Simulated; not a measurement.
Cf LVI, 43 electrons, occupied as [Kr] 4d7 (the NIST ground configuration).

Calculated with a radial shooting solver on a logarithmic mesh with Libxc functionals: scalar-relativistic Kohn-Sham, PBEsol, spin-polarised, spherical densities, finite nucleus; open shells are filled with parallel spins first (spin-orbit coupling, left out, can overturn this in heavy ions); Fermi nuclear charge, rms radius 5.84 fm (estimated from 0.836 A^(1/3) + 0.57 fm).

Energy parts (Ry):
part                        energy
total                  -61299.4643
kinetic                 74991.2870
electron-nucleus      -147519.3484
Hartree                 12029.5411
exchange-correlation     -800.9440

Orbitals (lengths in bohr, moments of r in powers of bohr; <r^-3> diverges for s and p1/2; r(90%) holds 90 % of the orbital's charge):
orbital  occ.  eigenvalue (Ry)  <1/r>  <r^-3>  r(90%)       <r^4>
1s up       1        -10169.88  137.9       -  0.0231   1.390e-07
1s down     1        -10169.87  137.9       -  0.0231   1.390e-07
2s up       1        -2122.884  32.58       -  0.0815  0.00001839
2s down     1        -2122.539  32.58       -  0.0815  0.00001839
2p up       3        -1763.115  26.21   62450  0.0809  0.00001790
2p down     3        -1762.809  26.21   62470  0.0809  0.00001790
3s up       1        -701.2228  12.05       -   0.196   0.0006217
3s down     1        -701.0262  12.05       -   0.196   0.0006210
3p up       3        -602.0712  10.29   15920   0.207   0.0007654
3p down     3        -601.8560  10.29   15920   0.207   0.0007641
3d up       5        -525.9446  9.462    1665   0.194   0.0005828
3d down     5        -525.6383  9.462    1665   0.194   0.0005820
4s up       1        -317.7836  5.695       -   0.383    0.009421
4s down     1        -317.0067  5.694       -   0.383    0.009431
4p up       3        -282.0990  5.032    5292   0.409     0.01218
4p down     3        -281.3388  5.029    5285   0.409     0.01221
4d up       5        -251.9625  4.655   545.7   0.416     0.01270
4d down     2        -251.1950  4.653   545.3   0.416     0.01274

The highest occupied level is 4d down at -3417.7 eV. Summed over all electrons, <r^2> = 1.760 bohr^2, which gives a Langevin (diamagnetic) susceptibility term of -1.39 x 10^-6 cm^3/mol. The spin density at the nucleus is -146.4 e/bohr^3 (1s -19.8, 2s -144.5, 3s 4.1, 4s 13.8). Spin moment in Bohr magnetons: 3.

Run time: the calculation behind this took 0.18 s on one thread (processor not recorded).
